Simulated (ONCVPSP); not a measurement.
# Pseudopotential generation for Cr: ONCV, PBEsol, scalar-relativistic.

chromium (Cr), optimised norm-conserving Vanderbilt (ONCV), made with ONCVPSP 4.0.1 (PBEsol, scalar-relativistic). Core [Ar], reference 3d5 4s0.5 4p0.5. Waves: 4s: rc 2.60 bohr, ncon 4, nbas 7, qcut 2.1 1/bohr, 2 projectors, debl 1.4 Ha; 4p: rc 2.60 bohr, ncon 5, nbas 9, qcut 3.5 1/bohr, 2 projectors, debl 1.4 Ha; 3d: rc 1.65 bohr, ncon 4, nbas 9, qcut 9.9 1/bohr, 1 projector. Local part: polynomial inside 1.25 bohr (lpopt 5, dvloc0 3 Ha). Core correction: Teter function, fcfact 5.75, rcfact 1.66.

All-electron outer shells of the reference configuration (PBEsol, scalar-relativistic, ld1.x):

| shell | level (eV) | outermost node (bohr) | outermost maximum (bohr) |
| --- | --- | --- | --- |
| 3s | -74.50 | 0.36 | 0.78 |
| 3p | -46.07 | 0.33 | 0.80 |
| 4s | -4.51 | 1.12 | 2.71 |
| 3d | -3.64 | – | 0.84 |
| 4p | -1.37 | 1.25 | 3.85 |

Calculated quality:

```
Cutoffs needed             : 36 Ha and 41 Ha (the cutoffs (Ha) at which the residual kinetic energy of the hardest occupied pseudo-wave falls to 1 and 0.1 mHa per electron)
Ghost test                 : no bound ghost flagged; GHOST(+) flagged for s at 29.1 eV, p at 61.1 eV
Configuration tests        : 2 of 4 tests not solved or not reliable
rms error of d²Exc/dni dnj : 7.59 mHa without and 3.60 mHa with the model core
```

Generation and tests took about 3.3 s on one core of a shared server CPU.
